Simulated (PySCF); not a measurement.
The aim was a calculation of H6BN, charge -1, doublet, at the geometry of the source list (a state made from the parent by changing its charge; the spin is typed, not shown lowest) (in this run its highest filled SCF level lies above zero, so its values depend strongly on the basis, on diffuse functions most of all) with MP2/def2-SV(P) (PySCF).

PySCF was given this input:
```python
from pyscf import gto, scf, mp

mol = gto.Mole()
mol.atom = '''
B    -0.82450000    0.10850000   -0.01790000
N     0.82090000   -0.11000000    0.01830000
H    -1.22580000   -0.63090000   -0.85970000
H    -0.98570000    1.25740000   -0.28830000
H    -1.20760000   -0.17230000    1.07380000
H     0.90964000   -0.54056000    0.13944000
H     1.21580000    0.53540000    0.69280000
H     1.18890000    0.07880000   -0.90660000
'''
mol.basis = 'def2-sv(p)'
mol.charge = -1
mol.spin = 1
mol.verbose = 3
mol.build()

mf = scf.UHF(mol)
mf.kernel()

pt = mp.MP2(mf)
pt.kernel()
print('E(MP2) = %.10f' % pt.e_tot)
```

The log (banner, timings and long lists left out):

```
converged SCF energy = -81.187735078713  <S^2> = 0.75366718  2S+1 = 2.0036638
E(UMP2) = -81.4499031391297  E_corr = -0.262168060416722
E(SCS-UMP2) = -81.4483058624641  E_corr = -0.260570783751173
E(MP2) = -81.4499031391
```

Find the mistake and give the fix.

Atom 6 was placed far too close to atom 2. The run ends without an error, but with the wrong result: -81.44990 Eh against -82.68727 Eh for the correct input (776.5 kcal/mol). Signs: nuclear repulsion 45.73 Eh in place of 40.76 Eh; MP2 correlation energy -0.2622 Eh in place of -0.2767 Eh. Mend: move it back to a bonding distance.
```diff
 mol.atom = '''
-B    -0.82450000    0.10850000   -0.01790000
-N     0.82090000   -0.11000000    0.01830000
-H    -1.22580000   -0.63090000   -0.85970000
-H    -0.98570000    1.25740000   -0.28830000
-H    -1.20760000   -0.17230000    1.07380000
-H     0.90964000   -0.54056000    0.13944000
-H     1.21580000    0.53540000    0.69280000
-H     1.18890000    0.07880000   -0.90660000
+    B    -0.824500    0.108500   -0.017900
+    N     0.820900   -0.110000    0.018300
+    H    -1.225800   -0.630900   -0.859700
+    H    -0.985700    1.257400   -0.288300
+    H    -1.207600   -0.172300    1.073800
+    H     1.018100   -1.066800    0.287500
+    H     1.215800    0.535400    0.692800
+    H     1.188900    0.078800   -0.906600
 '''
```
